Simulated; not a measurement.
Born–Oppenheimer molecular dynamics of CH4FNSSi (9 atoms, charge 0, multiplicity 1). It starts at the highest image of a converged band. Of that band: The profile has 2 maxima (images 4, 7) with wells between them (image 6): this band takes more than one step, which may be the mechanism or a detour left from its start path. A vibrational analysis at the climbing image gives one clearly imaginary mode, 1375i cm⁻¹: a first-order saddle point.

These are results of an electronic-structure code, RKS PBE-D4/def2-SVP, not measurements.

| Quantity | Value |
| --- | --- |
| ensemble | NVE (velocity Verlet) |
| time step | 0.5 fs |
| steps asked | 200 |
| starting velocities drawn for | 100 K |
| seed | 6416 |

Frames 0.5 fs apart, positions in Å.

Velocities at 70.0 fs (Å/ps):

```
F -0.81 -2.20 -0.78
C -1.59 8.06 -4.37
N -3.97 -1.41 -5.01
Si 5.23 -4.17 2.75
S 0.49 0.56 2.46
H 8.80 11.81 5.94
H -12.90 -22.11 4.09
H 15.38 16.42 44.91
H -83.50 57.06 -73.58
```

```xyz
9
Properties=species:S:1:pos:R:3 time_fs=70.0 energy_less_start_eV=-1.085 T=1299
F 0.142 1.881 0.638
C 0.234 0.990 -0.400
N 0.698 -0.304 0.039
Si -0.823 -1.233 0.166
S -1.528 0.522 -0.854
H 0.872 1.393 -1.236
H 1.616 -0.460 0.479
H 0.210 -2.667 -0.162
H -1.869 -2.004 0.882
9
Properties=species:S:1:pos:R:3 time_fs=70.5 energy_less_start_eV=-1.096 T=1312
F 0.142 1.880 0.637
C 0.233 0.994 -0.403
N 0.696 -0.305 0.036
Si -0.820 -1.235 0.167
S -1.528 0.522 -0.853
H 0.876 1.400 -1.232
H 1.609 -0.470 0.480
H 0.215 -2.657 -0.140
H -1.911 -1.975 0.847
9
Properties=species:S:1:pos:R:3 time_fs=71.0 energy_less_start_eV=-1.117 T=1335
F 0.142 1.879 0.637
C 0.232 0.998 -0.405
N 0.694 -0.305 0.034
Si -0.817 -1.237 0.168
S -1.527 0.522 -0.852
H 0.878 1.406 -1.228
H 1.603 -0.480 0.482
H 0.217 -2.644 -0.117
H -1.955 -1.944 0.812
9
Properties=species:S:1:pos:R:3 time_fs=71.5 energy_less_start_eV=-1.146 T=1366
F 0.141 1.878 0.636
C 0.232 1.001 -0.406
N 0.691 -0.306 0.032
Si -0.814 -1.240 0.169
S -1.527 0.522 -0.850
H 0.880 1.413 -1.224
H 1.596 -0.489 0.483
H 0.214 -2.629 -0.095
H -2.000 -1.913 0.780
9
Properties=species:S:1:pos:R:3 time_fs=72.0 energy_less_start_eV=-1.178 T=1401
F 0.141 1.877 0.636
C 0.231 1.004 -0.408
N 0.689 -0.306 0.029
Si -0.810 -1.243 0.170
S -1.527 0.523 -0.849
H 0.881 1.420 -1.219
H 1.589 -0.497 0.483
H 0.207 -2.612 -0.072
H -2.045 -1.881 0.750
9
Properties=species:S:1:pos:R:3 time_fs=72.5 energy_less_start_eV=-1.209 T=1435
F 0.141 1.877 0.636
C 0.231 1.007 -0.410
N 0.686 -0.306 0.027
Si -0.806 -1.246 0.171
S -1.527 0.523 -0.848
H 0.880 1.427 -1.214
H 1.583 -0.505 0.484
H 0.197 -2.592 -0.049
H -2.090 -1.849 0.721
9
Properties=species:S:1:pos:R:3 time_fs=73.0 energy_less_start_eV=-1.233 T=1461
F 0.141 1.876 0.635
C 0.230 1.010 -0.411
N 0.684 -0.306 0.025
Si -0.803 -1.249 0.172
S -1.527 0.523 -0.847
H 0.879 1.435 -1.209
H 1.577 -0.511 0.484
H 0.182 -2.570 -0.026
H -2.135 -1.815 0.693
9
Properties=species:S:1:pos:R:3 time_fs=73.5 energy_less_start_eV=-1.244 T=1473
F 0.141 1.876 0.635
C 0.230 1.012 -0.412
N 0.681 -0.306 0.023
Si -0.799 -1.252 0.172
S -1.526 0.524 -0.846
H 0.877 1.443 -1.204
H 1.572 -0.516 0.483
H 0.163 -2.546 -0.003
H -2.179 -1.782 0.667
9
Properties=species:S:1:pos:R:3 time_fs=74.0 energy_less_start_eV=-1.237 T=1464
F 0.140 1.876 0.635
C 0.230 1.014 -0.413
N 0.678 -0.306 0.021
Si -0.794 -1.256 0.173
S -1.526 0.524 -0.846
H 0.875 1.451 -1.200
H 1.568 -0.519 0.483
H 0.141 -2.522 0.021
H -2.221 -1.747 0.642
9
Properties=species:S:1:pos:R:3 time_fs=74.5 energy_less_start_eV=-1.206 T=1429
F 0.140 1.876 0.634
C 0.229 1.015 -0.414
N 0.675 -0.305 0.020
Si -0.790 -1.259 0.173
S -1.526 0.525 -0.845
H 0.873 1.460 -1.196
H 1.564 -0.522 0.482
H 0.116 -2.498 0.044
H -2.261 -1.712 0.618
9
Properties=species:S:1:pos:R:3 time_fs=75.0 energy_less_start_eV=-1.146 T=1364
F 0.140 1.876 0.634
C 0.229 1.016 -0.415
N 0.672 -0.305 0.018
Si -0.786 -1.263 0.173
S -1.526 0.525 -0.844
H 0.870 1.469 -1.193
H 1.561 -0.523 0.481
H 0.089 -2.475 0.067
H -2.298 -1.677 0.596
9
Properties=species:S:1:pos:R:3 time_fs=75.5 energy_less_start_eV=-1.058 T=1266
F 0.140 1.876 0.634
C 0.229 1.017 -0.415
N 0.668 -0.304 0.017
Si -0.782 -1.266 0.174
S -1.526 0.525 -0.843
H 0.867 1.478 -1.190
H 1.558 -0.523 0.480
H 0.060 -2.454 0.090
H -2.332 -1.642 0.574
```

Of the whole run (100 fs, mean temperature of the second half 1415 K): The conserved energy stayed within 0.38 meV per atom of its start (net change -0.16 meV per atom), so the integration is sound. The system heated up, since it started high on the potential surface and ran downhill. A run of 0.1 ps of so small a system gives no equilibrium averages. The orbitals stay closed-shell, which can raise the energy where a bond breaks towards radicals; this wasn't checked here.

Run time: 110 s on 2 threads of AMD EPYC 9R45 96-Core Processor (Zen 5), with other jobs on the host, peak memory 0.15 GiB.
